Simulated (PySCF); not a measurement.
Level of theory: PBE-D3(BJ)/def2-TZVP // PBE-D3(BJ)/def2-SVP in PySCF. Gas-phase values, no solvent. One relaxed conformer stands for a flexible species; it need not be the lowest. 

Reference species: [Zr(NH2)4] (neutral, multiplicity 1).

```
Quantity               Result
-------------------  --------
coordination number         4
LUMO                 -0.84 eV
HOMO                 -5.34 eV
```

After one change: the coordination number is nearly the same; the LUMO decreases by 0.09 eV; the HOMO goes up by 0.06 eV.

Problem. Name the change that produced these shifts. The new species is one of these.
A) [Zr(OCH3)4]
B) [Zr(NH2)3(OCH3)]
C) [Zr(NH2)2(OCH3)2]
D) [Zr(NH2)(OCH3)3]

Solution. C, [Zr(NH2)2(OCH3)2]
